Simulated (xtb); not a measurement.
xtb input (GFN2-xTB):

```bash
xtb mol.xyz --gfn 2 --sp --chrg 0 --uhf 0
```
mol.xyz:
```
2

Al    -0.00000000    -0.00000000    -0.11870982
H      0.00000000     0.00000000     1.54322771
```

Output:

```
-----------------------------------------------------------
     |                   =====================                   |
     |                           x T B                           |
     |                   =====================                   |
     |                         S. Grimme                         |
     |          Mulliken Center for Theoretical Chemistry        |
     |                    University of Bonn                     |
      -----------------------------------------------------------

   xtb is free software: you can redistribute it and/or modify it under
   the terms of the GNU Lesser General Public License as published by
   the Free Software Foundation, either version 3 of the License, or
   (at your option) any later version.

   xtb is distributed in the hope that it will be useful,
   but WITHOUT ANY WARRANTY; without even the implied warranty of
   MERCHANTABILITY or FITNESS FOR A PARTICULAR PURPOSE.  See the
   GNU Lesser General Public License for more details.

   Cite this work as:
   * C. Bannwarth, E. Caldeweyher, S. Ehlert, A. Hansen, P. Pracht,
     J. Seibert, S. Spicher, S. Grimme, WIREs Comput. Mol. Sci., 2020, 11,
     e01493. DOI: 10.1002/wcms.1493

   for GFN2-xTB:
   * C. Bannwarth, S. Ehlert and S. Grimme., J. Chem. Theory Comput., 2019,
     15, 1652-1671. DOI: 10.1021/acs.jctc.8b01176
   for GFN1-xTB:
   * S. Grimme, C. Bannwarth, P. Shushkov, J. Chem. Theory Comput., 2017,
     13, 1989-2009. DOI: 10.1021/acs.jctc.7b00118
   for GFN0-xTB:
   * P. Pracht, E. Caldeweyher, S. Ehlert, S. Grimme, ChemRxiv, 2019, preprint.
     DOI: 10.26434/chemrxiv.8326202.v1
   for GFN-FF:
   * S. Spicher and S. Grimme, Angew. Chem. Int. Ed., 2020, 59, 15665-15673.
     DOI: 10.1002/anie.202004239

   for ALPB and GBSA implicit solvation:
   * S. Ehlert, M. Stahn, S. Spicher, S. Grimme, J. Chem. Theory Comput.,
     2021, 17, 4250-4261. DOI: 10.1021/acs.jctc.1c00471

   for ddCOSMO and CPCM-X implicit solvation:
   * M. Stahn, S. Ehlert, S. Grimme, J. Phys. Chem. A,
     2023, XX, XXXX-XXXX. DOI: 10.1021/acs.jpca.3c04382

   for DFT-D4:
   * E. Caldeweyher, C. Bannwarth and S. Grimme, J. Chem. Phys., 2017,
     147, 034112. DOI: 10.1063/1.4993215
   * E. Caldeweyher, S. Ehlert, A. Hansen, H. Neugebauer, S. Spicher,
     C. Bannwarth and S. Grimme, J. Chem. Phys., 2019, 150, 154122.
     DOI: 10.1063/1.5090222
   * E. Caldeweyher, J.-M. Mewes, S. Ehlert and S. Grimme, Phys. Chem. Chem. Phys.
     2020, 22, 8499-8512. DOI: 10.1039/D0CP00502A

   for sTDA-xTB:
   * S. Grimme and C. Bannwarth, J. Chem. Phys., 2016, 145, 054103.
     DOI: 10.1063/1.4959605

   in the mass-spec context:
   * V. Asgeirsson, C. Bauer and S. Grimme, Chem. Sci., 2017, 8, 4879.
     DOI: 10.1039/c7sc00601b
   * J. Koopman and S. Grimme, ACS Omega 2019, 4, 12, 15120-15133.
     DOI: 10.1021/acsomega.9b02011

   for metadynamics refer to:
   * S. Grimme, J. Chem. Theory Comput., 2019, 155, 2847-2862
     DOI: 10.1021/acs.jctc.9b00143

   for SPH calculations refer to:
   * S. Spicher and S. Grimme, J. Chem. Theory Comput., 2021, 17, 1701-1714
     DOI: 10.1021/acs.jctc.0c01306

   for ONIOM refer to:
   * C. Plett, A. Katbashev, S. Ehlert, S. Grimme, M. Bursch,
     Phys. Chem. Chem. Phys., 2023, 25, 17860-17868. DOI: 10.1039/D3CP02178E

   for DIPRO refer to:
   * J. Kohn, N. Gildemeister, S. Grimme, D. Fazzi, A. Hansen,
     J. Chem. Phys., 2023, just accepted.

   for PTB refer to:
   * S. Grimme, M. Mueller, A. Hansen, J. Chem. Phys., 2023, 158, 124111.
     DOI: 10.1063/5.0137838

   with help from (in alphabetical order)
   P. Atkinson, C. Bannwarth, F. Bohle, G. Brandenburg, E. Caldeweyher
   M. Checinski, S. Dohm, S. Ehlert, S. Ehrlich, I. Gerasimov, C. Hölzer
   A. Katbashev, J. Kohn, J. Koopman, C. Lavigne, S. Lehtola, F. März, M. Müller,
   F. Musil, H. Neugebauer, J. Pisarek, C. Plett, P. Pracht, F. Pultar,
   J. Seibert, P. Shushkov, S. Spicher, M. Stahn, M. Steiner, T. Strunk,
   J. Stückrath, T. Rose, and J. Unsleber

   ID    Z sym.   atoms
    1   13 Al     1
    2    1 H      2

           -------------------------------------------------
          |                Calculation Setup                |
           -------------------------------------------------

           -------------------------------------------------
          |                 G F N 2 - x T B                 |
           -------------------------------------------------

        Reference                      10.1021/acs.jctc.8b01176
      * Hamiltonian:
        H0-scaling (s, p, d)           1.850000    2.230000    2.230000
        zeta-weighting                 0.500000
      * Dispersion:
        s8                             2.700000
        a1                             0.520000
        a2                             5.000000
        s9                             5.000000
      * Repulsion:
        kExp                           1.500000    1.000000
        rExp                           1.000000
      * Coulomb:
        alpha                          2.000000
        third order                    shell-resolved
        anisotropic                    true
        a3                             3.000000
        a5                             4.000000
        cn-shift                       1.200000
        cn-exp                         4.000000
        max-rad                        5.000000

          ...................................................
          :                      SETUP                      :
          :.................................................:
          :  # basis functions                  11          :
          :  # atomic orbitals                  10          :
          :  # shells                            4          :
          :  # electrons                         4          :
          :  max. iterations                   250          :
          :  Hamiltonian                  GFN2-xTB          :
          :  restarted?                      false          :
          :  GBSA solvation                  false          :
          :  PC potential                    false          :
          :  electronic temp.          300.0000000     K    :
          :  accuracy                    1.0000000          :
          :  -> integral cutoff          0.2500000E+02      :
          :  -> integral neglect         0.1000000E-07      :
          :  -> SCF convergence          0.1000000E-05 Eh   :
          :  -> wf. convergence          0.1000000E-03 e    :
          :  Broyden damping             0.4000000          :
          :  net charge                          0          :
          :  unpaired electrons                  0          :
          ...................................................

 iter      E             dE          RMSdq      gap      omega  full diag
   1     -1.4827927 -0.148279E+01  0.197E+01    2.38       0.0  T
   2     -1.4881174 -0.532475E-02  0.154E+01    2.27       1.0  T
   3     -1.4855395  0.257792E-02  0.120E+01    2.17       1.0  T
   4     -1.4869331 -0.139361E-02  0.439E+00    2.17       1.0  T
   5     -1.4901874 -0.325430E-02  0.647E-01    2.33       1.0  T
   6     -1.4902052 -0.177761E-04  0.743E-02    2.32       1.0  T
   7     -1.4902056 -0.419125E-06  0.762E-02    2.32       1.0  T
   8     -1.4902058 -0.196048E-06  0.743E-04    2.32      95.1  T
   9     -1.4902058  0.267047E-09  0.300E-03    2.32      23.5  T
  10     -1.4902058 -0.274458E-09  0.982E-06    2.32    7201.7  T

   *** convergence criteria satisfied after 10 iterations ***

         #    Occupation            Energy/Eh            Energy/eV
      -------------------------------------------------------------
         1        2.0000           -0.4273581             -11.6290
         2        2.0000           -0.3210211              -8.7354 (HOMO)
         3                         -0.2358643              -6.4182 (LUMO)
         4                         -0.2358643              -6.4182
         5                         -0.2000092              -5.4425
         6                         -0.1411011              -3.8396
         7                         -0.1411011              -3.8396
       ...                                ...                  ...
        10                          0.5874328              15.9849
      -------------------------------------------------------------
                  HL-Gap            0.0851569 Eh            2.3172 eV
             Fermi-level           -0.2784427 Eh           -7.5768 eV

 SCC (total)                   0 d,  0 h,  0 min,  0.002 sec
 SCC setup                      ...        0 min,  0.000 sec (  5.790%)
 Dispersion                     ...        0 min,  0.000 sec (  3.075%)
 classical contributions        ...        0 min,  0.000 sec (  0.969%)
 integral evaluation            ...        0 min,  0.000 sec ( 14.397%)
 iterations                     ...        0 min,  0.001 sec ( 61.098%)
 molecular gradient             ...        0 min,  0.000 sec (  7.745%)
 printout                       ...        0 min,  0.000 sec (  6.239%)

         :::::::::::::::::::::::::::::::::::::::::::::::::::::
         ::                     SUMMARY                     ::
         :::::::::::::::::::::::::::::::::::::::::::::::::::::
         :: total energy              -1.487506005728 Eh    ::
         :: gradient norm              0.010080703744 Eh/a0 ::
         :: HOMO-LUMO gap              2.317236171953 eV    ::
         ::.................................................::
         :: SCC energy                -1.490205831930 Eh    ::
         :: -> isotropic ES            0.006935430116 Eh    ::
         :: -> anisotropic ES          0.003539773157 Eh    ::
         :: -> anisotropic XC         -0.003752316013 Eh    ::
         :: -> dispersion             -0.000615703253 Eh    ::
         :: repulsion energy           0.002699826202 Eh    ::
         :: add. restraining           0.000000000000 Eh    ::
         :: total charge               0.000000000000 e     ::
         :::::::::::::::::::::::::::::::::::::::::::::::::::::

           -------------------------------------------------
          |                Property Printout                |
           -------------------------------------------------

    * Orbital Energies and Occupations

         #    Occupation            Energy/Eh            Energy/eV
      -------------------------------------------------------------
         1        2.0000           -0.4273581             -11.6290
         2        2.0000           -0.3210211              -8.7354 (HOMO)
         3                         -0.2358643              -6.4182 (LUMO)
         4                         -0.2358643              -6.4182
         5                         -0.2000092              -5.4425
         6                         -0.1411011              -3.8396
         7                         -0.1411011              -3.8396
         8                         -0.1334013              -3.6300
         9                         -0.1334013              -3.6300
        10                          0.5874328              15.9849
      -------------------------------------------------------------
                  HL-Gap            0.0851569 Eh            2.3172 eV
             Fermi-level           -0.2784427 Eh           -7.5768 eV

     #   Z          covCN         q      C6AA      α(0)
     1  13 Al       0.835     0.253   370.198    50.166
     2   1 H        0.835    -0.253    15.967     6.266

 Mol. C6AA /au·bohr⁶  :        522.993822
 Mol. C8AA /au·bohr⁸  :      40330.463327
 Mol. α(0) /au        :         56.431913

Wiberg/Mayer (AO) data.
largest (>0.10) Wiberg bond orders for each atom

 ---------------------------------------------------------------------------
     #   Z sym  total        # sym  WBO       # sym  WBO       # sym  WBO
Note: The following floating-point exceptions are signalling: IEEE_DENORMAL
normal termination of xtb
 ---------------------------------------------------------------------------
     1  13 Al   0.936 --     2 H    0.936
     2   1 H    0.936 --     1 Al   0.936
 ---------------------------------------------------------------------------

Topologies differ in total number of bonds
Writing topology from bond orders to xtbtopo.mol

molecular dipole:
                 x           y           z       tot (Debye)
 q only:        0.000       0.000      -0.794
   full:       -0.000       0.000      -0.668       1.699
molecular quadrupole (traceless):
                xx          xy          yy          xz          yz          zz
 q only:        1.069       0.000       1.069       0.000       0.000      -2.137
  q+dip:        0.772       0.000       0.772       0.000      -0.000      -1.543
   full:        2.574      -0.000       2.574       0.000      -0.000      -5.148

           -------------------------------------------------
          | TOTAL ENERGY               -1.487506005728 Eh   |
          | GRADIENT NORM               0.010080703744 Eh/α |
          | HOMO-LUMO GAP               2.317236171953 eV   |
           -------------------------------------------------

------------------------------------------------------------------------
------------------------------------------------------------------------
 total:
 SCF:
```
